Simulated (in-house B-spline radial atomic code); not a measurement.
Orbital energies and mean radii along the 10-electron series, configuration [He] 2s2 2p6. The effective charge is n√(-2ε), a non-relativistic measure. Computed with an all-electron radial atomic-structure program (B-spline basis): non-relativistic Hartree-Fock, average of the configuration, point nuclei.

For ions that NIST doesn't list, the configuration is carried over from the isoelectronic series.

This level leaves out relativity, spin-orbit splitting included, which matters for heavy ions.

| ion | Z | energy of 2s (Eh) | mean radius of 2s (bohr) | energy of 1s (Eh) | mean radius of 1s (bohr) | effective charge of 2s |
| --- | --- | --- | --- | --- | --- | --- |
| Sg96+ | 106 | -1256.11 | 0.058415 | -5367.05 | 0.014241 | 100.24 |
| Bh97+ | 107 | ? | ? | ? | ? | ? |
| Hs98+ | 108 | -1306.74 | 0.057299 | -5576.19 | 0.013975 | 102.24 |
| Mt99+ | 109 | -1332.43 | 0.056757 | -5682.26 | 0.013846 | 103.24 |
| Ds100+ | 110 | -1358.38 | 0.056225 | -5789.34 | 0.01372 | 104.24 |
| Rg101+ | 111 | -1384.57 | 0.055703 | -5897.41 | 0.013595 | 105.25 |
| Cn102+ | 112 | -1411.01 | 0.055191 | -6006.48 | 0.013473 | 106.25 |
| Fl104+ | 114 | ? | ? | ? | ? | ? |
| Mc105+ | 115 | -1491.84 | 0.053709 | -6339.69 | 0.01312 | 109.25 |
| Lv106+ | 116 | ? | ? | ? | ? | ? |
| Ts107+ | 117 | -1546.97 | 0.052764 | -6566.83 | 0.012894 | 111.25 |
| Og108+ | 118 | -1574.91 | 0.052304 | -6681.91 | 0.012784 | 112.25 |

Task: Fill in the row of Bh97+.

Result: energy of 2s (Eh): -1281.3; mean radius of 2s (bohr): 0.057852; energy of 1s (Eh): -5471.12; mean radius of 1s (bohr): 0.014107; effective charge of 2s: 101.24.

Task: Fill in the row of Fl104+.

Result: energy of 2s (Eh): -1464.64; mean radius of 2s (bohr): 0.054194; energy of 1s (Eh): -6227.62; mean radius of 1s (bohr): 0.013236; effective charge of 2s: 108.25.

Task: Fill in the row of Lv106+.

Result: energy of 2s (Eh): -1519.28; mean radius of 2s (bohr): 0.053232; energy of 1s (Eh): -6452.76; mean radius of 1s (bohr): 0.013006; effective charge of 2s: 110.25.

Task: How does the screening of 2s change?

Result: Z less the effective charge goes from 5.76 at Z = 106 to 5.75 at Z = 118.

Run times: 12 timed runs behind this took 0.02 to 0.03 s of wall time each (median 0.03 s), on one thread (processor not recorded).
